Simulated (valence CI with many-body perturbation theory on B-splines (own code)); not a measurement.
The numbers below are computed, except where a source is named.
Sensitivity of CI+MBPT for Lr LXV

Level of theory: valence CI with perturbative core correlation (CI+MBPT): three valence electrons over a frozen Dirac-Fock core [Kr], a basis of 6 s, 6 p, 5 d, 5 f, 1 g functions for each j, with the one-electron correlation potential Σ1, the two-electron term Σ2, the three-electron term Σ3, Breit, model QED; selected CI, second order for the rest, scaled by the run's own slope (own B-spline code, finite nucleus).

The last digits are not significant, and no measured levels were compared; by estimate large intervals hold to a few tenths of a per cent, small ones and those within an open d or f shell to about a per cent. The list stops below the first excitations out of the core. Only levels of the ground parity were solved; by the run's estimate the other parity begins above the list, which can be wrong where configurations are misplaced.

The reference run has the lowest level (4d3/2^3) J=3/2 and an ionisation energy of 4449.45 eV. Its largest variational space holds 2284 state functions.

Levels are named by their leading jj configuration (3d3/2^4 stands for four electrons in 3d with j = 3/2), which in mixed levels can hold well under half, so a name can repeat and another be missing. Letters in brackets count levels of one name in rising energy.

| Level | Reference (cm⁻¹) | Shift (cm⁻¹) |
| --- | --- | --- |
| (4d3/2^2 4d5/2) J=5/2 [a] | 803152 | -778 |
| (4d3/2^2 4d5/2) J=3/2 | 829901 | -358 |
| (4d3/2^2 4d5/2) J=9/2 | 855220 | -189 |
| (4d3/2^2 4d5/2) J=7/2 | 858464 | -169 |
| (4d3/2^2 4d5/2) J=1/2 | 858689 | +42 |
| (4d3/2^2 4d5/2) J=5/2 [b] | 981570 | +1085 |
| (4d3/2 4d5/2^2) J=7/2 [a] | 1649670 | -886 |
| (4d3/2 4d5/2^2) J=9/2 | 1677780 | -620 |
| (4d3/2 4d5/2^2) J=3/2 | 1698610 | -274 |
| (4d3/2 4d5/2^2) J=1/2 | 1714570 | +107 |
| (4d3/2 4d5/2^2) J=5/2 [a] | 1714660 | -208 |
| (4d3/2 4d5/2^2) J=11/2 | 1724840 | -86 |

The ionisation energy moves by -0.22 eV.

Problem. Which of these changes was made?
A. size limit of the variational space 10000 → 1500; logarithmic knot step 0.27 → 0.4; second order for the rest on → off
B. size limit of the variational space 10000 → 3000; second order for the rest on → off; three-electron term on → off
C. correlating orbitals by l 3 3 3 3 1 → 0 0 0 0 0

Solution. C. correlating orbitals by l 3 3 3 3 1 → 0 0 0 0 0.

Cost: 4 timed runs behind this needed 13 to 22 s of wall time each, on one thread of Intel Xeon 6975P-C (Granite Rapids). The hosts were shared, so the times are rough.
